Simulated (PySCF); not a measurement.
Ra⁺ (radium, charge +1) across methods

[Rn] 7s1, 2S determinant. All numbers are calculated (PySCF 2.14, scalar relativity by spin-free X2C-1e, in aug-cc-pVTZ-X2C (10s9p7d4f, 100 functions)).

| method | E (hartree) | mean ε 6p α (eV) | mean ε 6p β (eV) | mean ε 7s α (eV) | Σ⟨r²⟩ (bohr²) | ⟨S²⟩ |
| --- | --- | --- | --- | --- | --- | --- |
| PBE0 | -24978.20 | -23.892 | -23.740 | -8.447 | 79.31 | 0.750 |
| PBE | -24978.62 | -22.357 | -22.200 | -7.943 | 79.12 | 0.750 |
| LDA | -24963.99 | -22.524 | -22.397 | -8.153 | 78.63 | 0.750 |
| r2SCAN | -24978.30 | -22.853 | -22.773 | -8.018 | 79.54 | 0.751 |

Task: Estimate the same row for UHF.

Result: E (hartree) = -24971.56480; mean ε 6p α (eV) = -27.375; mean ε 6p β (eV) = -27.257; mean ε 7s α (eV) = -9.486; Σ⟨r²⟩ (bohr²) = 81.51; ⟨S²⟩ = 0.751.

Spin-orbit coupling, which splits the p, d and f shells strongly at this Z, is absent.
